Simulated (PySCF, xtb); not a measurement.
Ga(F)3(NH3) (F3GaH3N), SMILES N.[F][Ga]([F])[F] (of its parts, which are bonded in the computed structure), neutral, multiplicity 1.

Harmonic wavenumbers (cm⁻¹) from GFN2-xTB in xtb at its own minimum, in rising order: 50, 88, 89, 123, 123, 166, 315, 425, 486, 486, 517, 517, 1216, 1445, 1445, 3333, 3340, 3342.

**Question.** What does PBE-D3(BJ)/def2-SVP (PySCF) give at its own minimum? (The exact figures need the calculation; the answer reports its results.)

**Answer.** 103, 103, 145, 176, 176, 209, 395, 615, 615, 622, 703, 703, 1144, 1564, 1564, 3381, 3513, 3513. Paired by order, the mean absolute difference is 105 cm⁻¹ and the zero-point energies are 25.0 and 27.5 kcal/mol.
